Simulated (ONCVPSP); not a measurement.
**Configuration tests for ruthenium (Ru) (ONCV)**

Ru, optimised norm-conserving Vanderbilt (ONCV), made with ONCVPSP 4.0.1 (PBEsol, scalar-relativistic). Core [Ar] 3d10, reference 4s2 4p6 4d7 5s0.5 5p0.5. Waves: 4s+5s: rc 1.80 bohr, ncon 4, nbas 7, qcut 8.5 1/bohr, 3 projectors, debl 1.8 Ha; 4p+5p: rc 2.25 bohr, ncon 4, nbas 8, qcut 7.8 1/bohr, 2 projectors; 4d: rc 1.80 bohr, ncon 4, nbas 8, qcut 7 1/bohr, local. Local part: the d channel. Core correction: polynomial model core, fcfact 0.3.

Energies are relative to the spin-unpolarised reference configuration 4s2 4p6 4d7 5s0.5 5p0.5; without spin polarisation the order of configurations can differ from experiment. Not all tests gave a result: 1 of 4 tests not solved or not reliable.

```
valence configuration  charge  ΔE all-electron (eV)  error AE − PS (meV)
  4s2 4p6 4d7 5s1 5p0       0                -1.730                 +0.2
  4s2 4p6 4d7 5s0 5p0      +1                 5.570                 -1.2
  4s2 4p6 4d6 5s1 5p1       0                 3.949                 -1.1
```

The ONCVPSP run behind this took 4.6 s of wall time on one thread (processor not recorded).
